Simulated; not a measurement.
Input file:

```yaml
crystal:
  periodic: [false, false, false]
  atoms:
    - { symbol: W, position_ang: [-0.265115, -0.251898, -0.083262] }
    - { symbol: O, position_ang: [-0.529334, -0.29049, 1.832143] }
    - { symbol: H, position_ang: [-0.523422, 0.549453, 2.31555] }
    - { symbol: H, position_ang: [1.030687, -0.902326, -0.948482] }
    - { symbol: H, position_ang: [0.529813, 1.148288, 0.497419] }
    - { symbol: H, position_ang: [-1.868613, -0.297636, -0.607647] }
    - { symbol: Cl, position_ang: [-0.496055, -2.580606, 0.094829] }
    - { symbol: Cl, position_ang: [-0.18717, 1.173667, -1.879564] }
    - { symbol: Br, position_ang: [2.793806, -1.219435, 1.898941] }
    - { symbol: H, position_ang: [1.390302, -1.199617, 2.438873] }
basis:
  gaussian: { orbitals: def2-SVP }
hamiltonian:
  xc: b3lyp
  dispersion: d4
relax:
  f_tol: 0.03
  max_steps: 50
```

Command:

```bash
$ dft run input.yaml --threads 4 --pin off --max-ram 5120MiB --backend cpu --events-out ev --progress --plain --runs-dir out
```

Hardware: 4 threads of Arm Neoverse V2, on a shared host.

Question: Roughly how long does this run take, and how much memory?

Answer: 110 s, with a peak of 0.42 GiB, for 29 ionic steps.
